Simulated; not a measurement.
Reactions of CH3AlF2O (`C[O][Al]([F])[F]`).

Computed with an electronic-structure code on PBE0-D4/def2-TZVP structures; ΔE is electronic, products minus reactants. CCSD(T)/CBS adds triple-zeta CCSD(T) − MP2 to the extrapolated MP2 energy (def2 sets, frozen cores). This one scheme is used for every species. DFT in def2-TZVPP. Open shells (•) are unrestricted, without spin–orbit coupling. For Br outer-core shells are correlated without core-valence functions, which leaves a few kJ/mol of doubt a bond. Scalar relativity is left out up to krypton. One conformer a species, not always the lowest.

| reaction | PBE-D4 (kJ/mol) | PBE0-D4 (kJ/mol) | MP2/CBS(def2) (kJ/mol) | B2PLYP (kJ/mol) | CCSD(T)/CBS(def2) (kJ/mol) |
| --- | --- | --- | --- | --- | --- |
| `C[O][Al]([F])[F]` + `F[SiH]([SiH3])O[SiH3]` → `C[O][Al]([F])[O][SiH3]` + `F[SiH](F)[SiH3]` | 2 | 2 | 4 | -1 | 2 |
| `C[O][Al]([F])[F]` + `O[SiH3]` → `C[O][Al]([F])[O][SiH3]` + H–F | 25 | 21 | 20 | 25 | 20 |
| `C[O][Al]([F])[F]` → `[F][Al][F]`• + `C[O]`• | 453 | 459 | 531 | 478 | 501 |
| `C[O][Al]([F])[F]` + `F[Si]S` → `C[O][Al]([F])[SH]` + `F[Si]F` | -20 | -23 | -24 | -25 | -25 |
| `C[O][Al]([F])[F]` + HBr → `C[O][Al]([F])[Br]` + H–F | 15 | 11 | 12 | 25 | 16 |
| `C[O][Al]([F])[F]` + H₂S → `[F][Al]([F])[SH]` + CH₃OH | 8 | 9 | 17 | 22 | 17 |
| `C[O][Al]([F])[F]` + `C=CC` → `C=C[CH2][Al]([F])[F]` + CH₃OH | 110 | 113 | 127 | 135 | 127 |
| `C[O][Al]([F])[F]` + CH₃OH → `C[O][Al]([F])[O]C` + H–F | 52 | 51 | 52 | 56 | 53 |
| `C[O][Al]([F])[F]` + `NB(F)Br` → `[NH2][Al]([F])[F]` + `COB(F)Br` | 16 | 17 | 16 | 19 | 15 |
| `C[O][Al]([F])[F]` + HBr → `[F][Al]([F])[Br]` + CH₃OH | -27 | -29 | -27 | -20 | -26 |

Largest T1 diagnostic: 0.019, for `C[O]`•.

Wall-clock times of runs on species here (2 to 12 atoms): PBE0-D4/def2-TZVPP single point (23 runs), 0.15 to 4.3 s each on 2 to 4 threads, plus one NVIDIA H100 GPU for one of the runs; PBE0-D4/def2-TZVP vibrational analysis (21 runs), 1.2 s to 3.5 min each on 2 to 4 threads. They ran on various AMD EPYC and Arm Neoverse processors (where recorded). Some hosts and some GPUs were shared with other jobs. The program was a development build.
